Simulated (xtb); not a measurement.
C$_{5}$H$_{9}$O, charge +1, triplet, at a GFN2-xTB geometry of the parent state (a higher spin typed on purpose: for a closed-shell molecule this is an excited state).

Input for xtb:
```
$ xtb mol.xyz --gfn 0 --chrg 1 --uhf 2 --json

# file mol.xyz
15

O      1.98331428    -0.63990152    -0.02728142
C      0.78245456    -0.23407416    -0.00464625
C      0.31689025     1.12909171     0.26854165
C     -1.16730756     1.11833699    -0.12427967
C     -1.58915877    -0.33179118     0.12646995
C     -0.34204424    -1.13686668    -0.25687164
H      2.68935033     0.01943392     0.12315407
H      0.41019061     1.29208358     1.35221572
H      0.91336981     1.90936287    -0.20995171
H     -1.75480918     1.82761363     0.45161533
H     -1.27179405     1.36978737    -1.17969754
H     -1.82052009    -0.48585570     1.18041121
H     -2.46133190    -0.61574005    -0.45514328
H     -0.34313553    -1.35910584    -1.33335732
H     -0.23283981    -2.10654762     0.23372077
```

What does this run give for the partial charges in atom order, total energy?


```json
{
  "partial_charges_in_atom_order": "O1 -0.44, C2 0.27, C3 -0.21, C4 -0.15, C5 -0.17, C6 -0.16, H7 0.37, H8 0.18, H9 0.18, H10 0.19, H11 0.18, H12 0.19, H13 0.19, H14 0.18, H15 0.20",
  "total_energy": "-16.9672 Eh"
}
```
